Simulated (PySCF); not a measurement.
How methods differ on the ionisation energy of Am⁵⁶⁺

Am⁵⁶⁺ [Kr] 4d3 [4d3/2^3, M_J = 3/2] → Am⁵⁷⁺ [Kr] 4d2 [4d3/2^2, M_J = 2], as a difference of total energies. All numbers are calculated (PySCF 2.14, the two-component X2C-1e Hamiltonian, in an uncontracted even-tempered set (16 s from 9.2 bohr⁻², ratio 2.8; 14 p from 12 bohr⁻², ratio 2.8; 9 d from 12 bohr⁻², ratio 2.8; 3 f from 45 bohr⁻², ratio 3)). Correlated levels: [Ar] 3d10 frozen; the 90 highest virtual spinors dropped. "Screened" scales the spin-orbit matrix elements by Boettger's factors to mimic the two-electron term; Breit and QED terms are absent.

| method | ionisation energy (eV) |
| --- | --- |
| GHF (spin-free) | 3445.8 |
| GMP2 (spin-free) | 3445.5 |
| GHF (screened spin-orbit) | 3480.0 |
| GMP2 (screened spin-orbit) | 3480.4 |

Breit and QED terms and the two-electron picture change are absent.

The spin-free rows relax to the high-spin LS determinant and lack the spin-orbit shift.

The labels give the starting determinants; with spin-orbit coupling the two ends relaxed to ⟨J²⟩ = 3.75, ⟨L²⟩ = 7.65, ⟨S²⟩ = 2.24 and ⟨J²⟩ = 6.00, ⟨L²⟩ = 10.23, ⟨S²⟩ = 1.72.

For comparison: 3479 ± 5 eV (theoretical estimate listed by NIST; NIST Atomic Spectra Database, ionization energies).
